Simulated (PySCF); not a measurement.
Isomers of [C8H18P]+.

All values: PBE0/pcSseg-1 (PySCF) at GFN2-xTB geometries, gas phase, one conformer each.

(1) Rank by HOMO energy, highest first.
A. `[CH3:1]/[CH:2]=[CH:3]\[P+:4]([CH3:5])([CH2:6][CH3:7])[CH2:8][CH3:9]` (charge +1) with C2–C3–P4–C5 178°, C3–P4–C6–C7 -176°, C3–P4–C8–C9 47°
B. `[CH3:1][CH2:2][C@@H:3]([CH3:4])[P@H+:5]1[CH2:6][C@H:7]([CH3:8])[CH2:9]1` (charge +1) with C1–C2–C3–C4 -172°, C2–C3–P5–C6 85°, C3–P5–C6–C7 131°, P5–C6–C7–C8 100°, C6–C7–C9–P5 17°, C3–P5–C9–C7 -139°
C. `[CH3:1][P@@H+:2]([CH:3]1[CH2:4][CH2:5]1)[C:6]([CH3:7])([CH3:8])[CH3:9]` (charge +1) with C1–P2–C3–C4 -78°
D. `[CH2:1]=[C:2]([CH3:3])[P@H+:4]([CH3:5])[CH2:6][CH:7]([CH3:8])[CH3:9]` (charge +1) with C1–C2–P4–C5 -127°, C2–P4–C6–C7 -142°, P4–C6–C7–C8 70°
E. `[CH2:1]=[CH:2][CH2:3][P+:4]([CH3:5])([CH3:6])[CH:7]([CH3:8])[CH3:9]` (charge +1) with C1–C2–C3–P4 115°, C2–C3–P4–C5 64°, C3–P4–C7–C8 176°
F. `[CH3:1][C@@H:2]1[CH2:3][CH2:4][P@@H+:5]([CH3:6])[CH2:7][C@@H:8]1[CH3:9]` (charge +1) with C1–C2–C3–C4 169°, C2–C3–C4–P5 56°, C3–C4–P5–C6 -170°, C4–P5–C7–C8 48°

(2) Rank by HOMO–LUMO gap, highest first.
A. `[CH3:1][CH2:2][P@H+:3]1[CH2:4][C@@H:5]([CH:6]([CH3:7])[CH3:8])[CH2:9]1` (charge +1) with C1–C2–P3–C4 -171°, C4–C5–C6–C7 174°, C2–P3–C4–C5 136°, P3–C4–C5–C6 -140°, C4–C5–C9–P3 18°, C2–P3–C9–C5 -137°
B. `[CH2:1]=[CH:2][CH2:3][P+:4]([CH3:5])([CH3:6])[CH:7]([CH3:8])[CH3:9]` (charge +1) with C1–C2–C3–P4 115°, C2–C3–P4–C5 64°, C3–P4–C7–C8 176°
C. `[CH2:1]=[C:2]([CH3:3])[P@H+:4]([CH3:5])[CH2:6][CH:7]([CH3:8])[CH3:9]` (charge +1) with C1–C2–P4–C5 -127°, C2–P4–C6–C7 -142°, P4–C6–C7–C8 70°
D. `[CH3:1][C@@H:2]1[CH2:3][CH2:4][P@@H+:5]([CH3:6])[CH2:7][C@@H:8]1[CH3:9]` (charge +1) with C1–C2–C3–C4 169°, C2–C3–C4–P5 56°, C3–C4–P5–C6 -170°, C4–P5–C7–C8 48°
E. `[CH3:1][CH2:2][C@@H:3]1[C@@H:4]([CH3:5])[CH2:6][CH2:7][P@H+:8]1[CH3:9]` (charge +1) with C1–C2–C3–C4 -179°, C2–C3–C4–C5 83°, C3–C4–C6–C7 49°, C4–C6–C7–P8 -41°, C6–C7–P8–C9 -101°
F. `[CH3:1][CH2:2][C@@H:3]([CH3:4])[P@H+:5]1[CH2:6][C@H:7]([CH3:8])[CH2:9]1` (charge +1) with C1–C2–C3–C4 -172°, C2–C3–P5–C6 85°, C3–P5–C6–C7 131°, P5–C6–C7–C8 100°, C6–C7–C9–P5 17°, C3–P5–C9–C7 -139°

(3) Rank by LUMO energy, highest first.
A. `[CH3:1][CH2:2][C@@H:3]1[C@@H:4]([CH2:5][CH3:6])[PH+:7]1[CH2:8][CH3:9]` (charge +1) with C1–C2–C3–C4 154°, C3–C4–C5–C6 154°, C4–P7–C8–C9 -110°
B. `[CH3:1][C@@H:2]1[CH2:3][CH2:4][P@@H+:5]([CH3:6])[CH2:7][C@@H:8]1[CH3:9]` (charge +1) with C1–C2–C3–C4 169°, C2–C3–C4–P5 56°, C3–C4–P5–C6 -170°, C4–P5–C7–C8 48°
C. `[CH2:1]=[C:2]([CH3:3])[P@H+:4]([CH3:5])[CH2:6][CH2:7][CH2:8][CH3:9]` (charge +1) with C1–C2–P4–C5 61°, C2–P4–C6–C7 177°, P4–C6–C7–C8 56°, C6–C7–C8–C9 173°
D. `[CH2:1]=[C:2]([CH3:3])[P@H+:4]([CH3:5])[CH2:6][CH:7]([CH3:8])[CH3:9]` (charge +1) with C1–C2–P4–C5 -127°, C2–P4–C6–C7 -142°, P4–C6–C7–C8 70°
E. `[CH3:1][CH2:2][P@H+:3]1[CH2:4][C@@H:5]([CH:6]([CH3:7])[CH3:8])[CH2:9]1` (charge +1) with C1–C2–P3–C4 -171°, C4–C5–C6–C7 174°, C2–P3–C4–C5 136°, P3–C4–C5–C6 -140°, C4–C5–C9–P3 18°, C2–P3–C9–C5 -137°
F. `[CH3:1][CH2:2][C@@H:3]1[C@@H:4]([CH3:5])[CH2:6][CH2:7][P@H+:8]1[CH3:9]` (charge +1) with C1–C2–C3–C4 -179°, C2–C3–C4–C5 83°, C3–C4–C6–C7 49°, C4–C6–C7–P8 -41°, C6–C7–P8–C9 -101°

Answers

(1) E (-11.53 eV), A (-12.04 eV), D (-12.19 eV), F (-12.68 eV), C (-12.84 eV), B (-13.06 eV).

(2) E (9.18 eV), D (9.04 eV), F (8.61 eV), A (8.16 eV), B (7.61 eV), C (7.37 eV).

(3) B (-3.64 eV), F (-3.87 eV), E (-4.49 eV), A (-4.67 eV), D (-4.82 eV), C (-5.06 eV).

All values together:

```
                       SMILES  HOMO (eV)  LUMO (eV)  lowest IAO charge (e)  highest IAO charge (e)  lowest Hirshfeld charge (e)  highest Hirshfeld charge (e)
          C=C[P@H+](CCC)C(C)C     -12.69      -5.24             -0.458 (C)              +1.040 (P)                   -0.111 (C)                    +0.458 (P)
CC[C@@H](C)[P@H+]1C[C@H](C)C1     -13.06      -4.46             -0.459 (C)              +0.995 (P)                   -0.108 (C)                    +0.460 (P)
        C=C(C)[P@H+](C)CC(C)C     -12.19      -4.82             -0.635 (C)              +1.054 (P)                   -0.121 (C)                    +0.464 (P)
              CC[PH+]1CCCCCC1     -12.94      -3.63             -0.466 (C)              +1.041 (P)                   -0.098 (C)                    +0.465 (P)
          C=CC[P+](C)(C)C(C)C     -11.53      -3.92             -0.640 (C)              +1.187 (P)                   -0.127 (C)                    +0.479 (P)
          C/C=C\[P+](C)(CC)CC     -12.04      -4.94             -0.635 (C)              +1.180 (P)                   -0.127 (C)                    +0.470 (P)
  CC[C@@H]1[C@@H](CC)[PH+]1CC     -12.75      -4.67             -0.429 (C)              +0.855 (P)                   -0.108 (C)                    +0.415 (P)
 CC[C@@H]1[C@@H](C)CC[P@H+]1C     -13.05      -3.87             -0.633 (C)              +1.028 (P)                   -0.118 (C)                    +0.469 (P)
    CC[P@H+]1C[C@@H](C(C)C)C1     -12.65      -4.49             -0.463 (C)              +1.026 (P)                   -0.110 (C)                    +0.473 (P)
      C[P@@H+](C1CC1)C(C)(C)C     -12.84      -3.66             -0.637 (C)              +1.048 (P)                   -0.123 (C)                    +0.460 (P)
C[C@@H]1CC[P@@H+](C)C[C@@H]1C     -12.68      -3.64             -0.639 (C)              +1.066 (P)                   -0.119 (C)                    +0.475 (P)
          C=C(C)[P@H+](C)CCCC     -12.18      -5.06             -0.634 (C)              +1.052 (P)                   -0.120 (C)                    +0.468 (P)
```

Conformers: `[CH2:1]=[CH:2][P@H+:3]([CH2:4][CH2:5][CH3:6])[CH:7]([CH3:8])[CH3:9]` (charge +1) with C1–C2–P3–C4 -126°, C2–P3–C4–C5 48°, P3–C4–C5–C6 57°, C2–P3–C7–C8 -58°; `[CH3:1][CH2:2][C@@H:3]([CH3:4])[P@H+:5]1[CH2:6][C@H:7]([CH3:8])[CH2:9]1` (charge +1) with C1–C2–C3–C4 -172°, C2–C3–P5–C6 85°, C3–P5–C6–C7 131°, P5–C6–C7–C8 100°, C6–C7–C9–P5 17°, C3–P5–C9–C7 -139°; `[CH2:1]=[C:2]([CH3:3])[P@H+:4]([CH3:5])[CH2:6][CH:7]([CH3:8])[CH3:9]` (charge +1) with C1–C2–P4–C5 -127°, C2–P4–C6–C7 -142°, P4–C6–C7–C8 70°; `[CH3:1][CH2:2][PH+:3]1[CH2:4][CH2:5][CH2:6][CH2:7][CH2:8][CH2:9]1` (charge +1) with C1–C2–P3–C4 175°, C2–P3–C4–C5 -161°, P3–C4–C5–C6 -31°, C4–C5–C6–C7 -53°, C5–C6–C7–C8 106°; `[CH2:1]=[CH:2][CH2:3][P+:4]([CH3:5])([CH3:6])[CH:7]([CH3:8])[CH3:9]` (charge +1) with C1–C2–C3–P4 115°, C2–C3–P4–C5 64°, C3–P4–C7–C8 176°; `[CH3:1]/[CH:2]=[CH:3]\[P+:4]([CH3:5])([CH2:6][CH3:7])[CH2:8][CH3:9]` (charge +1) with C2–C3–P4–C5 178°, C3–P4–C6–C7 -176°, C3–P4–C8–C9 47°; `[CH3:1][CH2:2][C@@H:3]1[C@@H:4]([CH2:5][CH3:6])[PH+:7]1[CH2:8][CH3:9]` (charge +1) with C1–C2–C3–C4 154°, C3–C4–C5–C6 154°, C4–P7–C8–C9 -110°; `[CH3:1][CH2:2][C@@H:3]1[C@@H:4]([CH3:5])[CH2:6][CH2:7][P@H+:8]1[CH3:9]` (charge +1) with C1–C2–C3–C4 -179°, C2–C3–C4–C5 83°, C3–C4–C6–C7 49°, C4–C6–C7–P8 -41°, C6–C7–P8–C9 -101°; `[CH3:1][CH2:2][P@H+:3]1[CH2:4][C@@H:5]([CH:6]([CH3:7])[CH3:8])[CH2:9]1` (charge +1) with C1–C2–P3–C4 -171°, C4–C5–C6–C7 174°, C2–P3–C4–C5 136°, P3–C4–C5–C6 -140°, C4–C5–C9–P3 18°, C2–P3–C9–C5 -137°; `[CH3:1][P@@H+:2]([CH:3]1[CH2:4][CH2:5]1)[C:6]([CH3:7])([CH3:8])[CH3:9]` (charge +1) with C1–P2–C3–C4 -78°; `[CH3:1][C@@H:2]1[CH2:3][CH2:4][P@@H+:5]([CH3:6])[CH2:7][C@@H:8]1[CH3:9]` (charge +1) with C1–C2–C3–C4 169°, C2–C3–C4–P5 56°, C3–C4–P5–C6 -170°, C4–P5–C7–C8 48°; `[CH2:1]=[C:2]([CH3:3])[P@H+:4]([CH3:5])[CH2:6][CH2:7][CH2:8][CH3:9]` (charge +1) with C1–C2–P4–C5 61°, C2–P4–C6–C7 177°, P4–C6–C7–C8 56°, C6–C7–C8–C9 173°.

Cost: 12 timed runs behind this (PBE0/pcSseg-1 NMR shielding; inputs of 27 atoms) needed 35 s to 3.4 min of wall time each (median 71 s), on one thread of various AMD EPYC and Arm Neoverse processors (where recorded). Some hosts were shared with other jobs, which can slow a run.
